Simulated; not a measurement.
Results of a calculation; reference values are marked as such.
Species: the europium ion Eu37+. Configuration: [Ne] 3s2 3p5 3d9 (not the ground configuration).

Code: a radial shooting solver on a logarithmic mesh with Libxc functionals. Model: scalar-relativistic Kohn-Sham, SCAN, spin-polarised, spherical densities, finite nucleus; open shells are filled with parallel spins first (spin-orbit coupling, left out, can overturn this in heavy ions); meta-GGA in the generalised Kohn-Sham scheme; Fermi nuclear charge, rms radius 5.1115 fm.

Energy parts (eV):
part                      energy
total                 -270307.10
kinetic                291005.95
electron-nucleus      -610908.50
Hartree                 54588.18
exchange-correlation    -4992.74

Orbitals (lengths in bohr, moments of r in powers of bohr; r(90%) holds 90 % of the orbital's charge):
orbital,occ.,eigenvalue (eV),r(90%)
1s up,1,-50144.30,0.0403
1s down,1,-50141.29,0.0403
2s up,1,-9628.379,0.146
2s down,1,-9623.564,0.146
2p up,3,-8763.326,0.136
2p down,3,-8757.738,0.136
3s up,1,-3286.004,0.353
3s down,1,-3274.005,0.353
3p up,3,-3013.277,0.355
3p down,2,-3001.261,0.355
3d up,5,-2667.548,0.331
3d down,4,-2656.145,0.332

The highest occupied level is 3d down at -2656.1 eV. Spin moment in Bohr magnetons: 2. The spin density at the nucleus is 11.40 e/bohr^3 (1s -14.75, 2s -4.82, 3s 30.97). The electron density at the nucleus is 6.032e+05 e/bohr^3 (large components only). Summed over all electrons, <r^2> = 1.020 bohr^2, which gives a Langevin (diamagnetic) susceptibility term of -0.808 x 10^-6 cm^3/mol. The density falls to 0.001 e/bohr^3 at r = 0.77 bohr.

Empty levels of this run are not shown, since the potential may be unsettled where no density lies.

Cost: the run behind this took 0.19 s on one thread (processor not recorded).
